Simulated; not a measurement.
A CCSD(T) single point on CH$_{3}$ClGaI, SMILES `[CH3][Ga]([Cl])[I]`.

```yaml
crystal:
  periodic: [false, false, false]
  atoms:
    - {symbol: C, position_ang: [-0.321952, 0.920231, 0.348315]}
    - {symbol: Ga, position_ang: [0.354242, -0.785639, -0.306929]}
    - {symbol: Cl, position_ang: [2.454555, -1.167268, -0.495186]}
    - {symbol: I, position_ang: [-1.108486, -2.676024, -0.973721]}
    - {symbol: H, position_ang: [-1.072970, 1.305483, -0.342647]}
    - {symbol: H, position_ang: [-0.797716, 0.766600, 1.318796]}
    - {symbol: H, position_ang: [0.492326, 1.636606, 0.451361]}
basis:
  gaussian: {orbitals: def2-SVP}
correlation: {method: ccsd_t}
```

```sh
$ dft run in.yaml --threads 2 --pin off --events-out ev --progress --plain --max-ram 20480MiB --backend cpu
```

The program prints (abridged):

```
Functional definition: HF
1114 factors; integrals over basis functions are off by at most 1.2e-3 eV
mean field evaluation 1: about -73978.4619 eV, gradient 2.5e1 eV
mean field evaluation 2: about -73978.4907 eV, gradient 2.5e1 eV
mean field evaluation 4: about -73980.2421 eV, gradient 2.9e0 eV
mean field evaluation 8: about -73980.2657 eV, gradient 8.0e-5 eV
mean field -73980.26567018 eV, -2718.7246177539 hartree, gradient 9.7e-7 eV, S^2 0.000000; 0 other end points of the search recorded, 0 dependent functions left out
19 core orbitals not correlated: weight in the atoms' cores, before any rotation towards them, 1.000 or more for the frozen orbitals, at most 0.000 for the correlated occupied ones
reference -73980.26567018 eV, -2718.7246177539 hartree; 22, 22 occupied and 64, 64 virtual orbitals, 1114 factors
second order -16.36911928 eV of doubles, -0.00000000 eV of singles
cycle   1  -16.52550952 eV  change   -1.6e-1 eV  update   9.5e-2
cycle   2  -16.96869046 eV  change   -4.4e-1 eV  update   2.8e-2
cycle   3  -17.03331285 eV  change   -6.5e-2 eV  update   1.3e-2
cycle   4  -17.03033831 eV  change    3.0e-3 eV  update   3.1e-3
cycle   5  -17.02851518 eV  change    1.8e-3 eV  update   1.0e-3
cycle   6  -17.02835372 eV  change    1.6e-4 eV  update   3.7e-4
cycle   7  -17.02827510 eV  change    7.9e-5 eV  update   1.0e-4
cycle   8  -17.02831815 eV  change   -4.3e-5 eV  update   3.5e-5
perturbative correction -0.48928287 eV, -0.0179808140 hartree
Total energy: -73997.78327120 eV, -2719.3683777178 hartree
```

It took 12 s on 2 threads of a server CPU on a shared host, with 0.5 GiB of host memory at the peak.

MP2 recovers 93.4 % of the CCSD(T) correlation energy and the triples give 2.8 %; T1 = 0.0097.
